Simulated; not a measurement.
Values are calculated unless marked as measured or tabulated.
Species: the germanium ion Ge3+. Configuration: [Ar] 3d10 5s1 (not the ground configuration). Level of theory: Dirac Kohn-Sham, SOGGA, spin-unpolarised, spherical densities, finite nucleus; Fermi nuclear charge, rms radius 4.0742 fm (a radial shooting solver on a logarithmic mesh with Libxc functionals).

Spin-orbit splittings of the eigenvalues, e(l+1/2) - e(l-1/2), with zeta = 2 splitting/(2l+1) and mean radii in bohr:

shell  occ.  splitting (eV)   zeta (eV)  <r> j=l-1/2  <r> j=l+1/2
2p        6           31.84       21.23       0.1813       0.1849
3p        6           4.281       2.854       0.6391       0.6496
3d       10          0.5972      0.2389       0.7157       0.7202
4p        0          0.4280      0.2853        2.068        2.095
4d        0         0.04092     0.01637        2.998        3.006
4f        0       0.0003441  0.00009832        4.384        4.384

The calculation behind this took 0.13 s of wall time on one thread (processor not recorded).
